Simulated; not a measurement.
Reaction (ligand exchange at the Si–C bond): `COC(F)(F)[SiH3]` + `C=NC=N` → `C=N/C=N/[SiH3]` + `COC(F)F`

Calculated with an electronic-structure code (gas phase, PBE0-D4/def2-TZVP geometries, no zero-point term in ΔE). CBS: MP2 limit from def2 TZ/QZ plus the TZ coupled-cluster correction, frozen cores. Functionals use def2-TZVPP. One conformer a species, not always the lowest.

```tsv
level	ΔE (kJ/mol)
r2SCAN-D4	-63.1
ωB97X-V	-62.1
B2PLYP	-67.3
PBE	-57.3
SCS-MP2/def2-TZVPP	-71.3
HF/def2-QZVPP	-82.3
MP2/CBS(def2)	-71.2
CCSD/CBS(def2)	-65.0
```

Q: What does CCSD(T)/CBS give? (Estimate.)

A: The calculation gave: -62.4 kJ/mol. The listed levels differ from it by -0.7, 0.3, -4.9, 5.1, -8.9, -19.9, -8.8, -2.6 kJ/mol.

Largest T1 diagnostic among the species: 0.015.

In def2-TZVPP, CCSD(T) changes the Hartree–Fock value by +17.3 kJ/mol (the triples alone add +2.6 kJ/mol) and MP2 changes it by +8.5 kJ/mol. From PBE to PBE0 (25 % exact exchange), in def2-TZVPP and without D4, ΔE moves by −6.7 kJ/mol.

CCSD(T)/CBS has its own doubt, a few kJ/mol and more with outer-core shells, so smaller differences from it don't rank the levels.

Wall-clock times of runs on species here: CCSD(T)/def2-TZVPP single point (4 runs), 2.6 s to 3.3 min each. They ran on 2 to 4 threads of various AMD EPYC, Arm Neoverse and Intel Xeon processors (where recorded), plus one NVIDIA H100 GPU for one of the runs. Some shared hosts and GPUs; development build.
